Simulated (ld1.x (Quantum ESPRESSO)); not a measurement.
**Before and after: ultrasoft potential for Pu**

- Element: Pu
- Generator: ld1.x (Quantum ESPRESSO) 7.5
- Type: ultrasoft
- Functional: revPBE
- Relativity: scalar-relativistic
- Frozen core: [Xe] 4f14 5d10
- Valence charge: 16
- Reference configuration: 5f6 6s2 6p6 6d0 7s1 7p0 (charge +1)
- Partial waves: 6s (bound): rcut 1.95, rcutus 2.60 bohr; 7s (bound): rcut 1.95, rcutus 2.60 bohr; 6p (bound): rcut 2.70, rcutus 3.70 bohr; 7p (bound, empty): rcut 2.70, rcutus 3.70 bohr; 6d (bound, empty): rcut 2.45, rcutus 3.30 bohr; 6d channel at 0.95 Ry: rcut 2.45, rcutus 3.30 bohr; 5f (bound): rcut 1.30, rcutus 1.45 bohr; 5f channel at 4.2 Ry: rcut 1.30, rcutus 1.45 bohr
- Local potential: all-electron potential smoothed inside 2.75 bohr (lloc = -2)
- Core correction: Bessel-smoothed model core inside 0.80 bohr
- Augmentation charge: PSQ, inside the norm-conserving radii

Change: waves 6d (bound): rcut 2.45, rcutus 4.60 bohr; 6d channel at 0.95 Ry: rcut 2.45, rcutus 4.60 bohr.

Cutoffs: the cutoffs (Ry, on a coarse ladder) from which the occupation-weighted sum of valence levels, in a spherical-Bessel basis at the reference potential, stays within 10 and 1 mRy of its value at 400 Ry; they do not see the model core or the augmentation charge, which bear on the density cutoff. Errors are all-electron minus pseudo energies relative to the spin-unpolarised reference configuration.

Problem. How do hardness, ghosts and transferability respond?

Solution. The potential gets neither clearly harder nor softer (70 Ry and 110 Ry → 70 Ry and 110 Ry); of the 7 tests that both files solve, the error grows in 0 and shrinks in 2 by more than 15 % and 0.3 meV (median size 41.0 → 24.5 meV); neither file shows a bound ghost at the reference potential, the only one tested.

| quantity | base | changed |
| --- | --- | --- |
| cutoff, loose | 70 Ry | 70 Ry |
| cutoff, tight | 110 Ry | 110 Ry |
| bound ghosts | none | none |
| error for 5f6 6s2 6p6 6d0 7s2 7p0, meV [ΔE -6.23 eV] | +4.9 | +4.9 |
| error for 5f6 6s2 6p6 6d0 7s0 7p0, meV [ΔE 11.59 eV] | -9.2 | -9.2 |
| error for 5f5 6s2 6p6 6d0 7s0 7p0, meV [ΔE 33.19 eV] | -51 | -51 |
| error for 5f6 6s2 6p6 6d1 7s0 7p0, meV [ΔE 2.16 eV] | -41 | -25 |
| error for 5f5 6s2 6p6 6d1 7s2 7p0, meV [ΔE -4.38 eV] | -148 | -98 |
| error for 5f7 6s2 6p6 6d0 7s0 7p0, meV [ΔE 2.02 eV] | -58 | -58 |
| error for 5f6 6s2 6p6 6d0 7s1.5 7p0, meV [ΔE -3.74 eV] | +3.0 | +3.0 |
| lowest overlap eigenvalue by channel | s 0.07, p 0.73, d 0.30, f 0.55 | s 0.07, p 0.73, d 0.75, f 0.55 |

Base: These tests converged, but a pseudo level misses the all-electron one widely, so the file describes the atom poorly there or has found another state: 5f5 6s2 6p6 6d0 7s0 7p0: empty 7p by 8.7 eV (a node warning on the way). Changed file: These tests converged, but a pseudo level misses the all-electron one widely, so the file describes the atom poorly there or has found another state: 5f5 6s2 6p6 6d0 7s0 7p0: empty 7p by 8.7 eV (a node warning on the way).

Time and hardware: of two timed runs behind this, the shorter took 3.3 s of wall time and the longer 4.8 s, on one thread (processor not recorded).
